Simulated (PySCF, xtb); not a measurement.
methoxysilylmethanol (C₂H₈O₂Si), SMILES CO[SiH2]CO.

GFN2-xTB run with xtb 6.7.1 at its own geometry gives an orbital gap of 5.64 eV and a dipole moment of 2.98 D.

Geometry: PBE0-D3(BJ)/def2-SVP. Other conformers were not sampled.

Problem. What does PBE/def2-TZVP in PySCF give? (An estimate is asked for; the answer gives what the named calculation found.)

Solution. gap 5.31 eV (levels -6.00 and -0.69 eV), dipole 1.54 D.
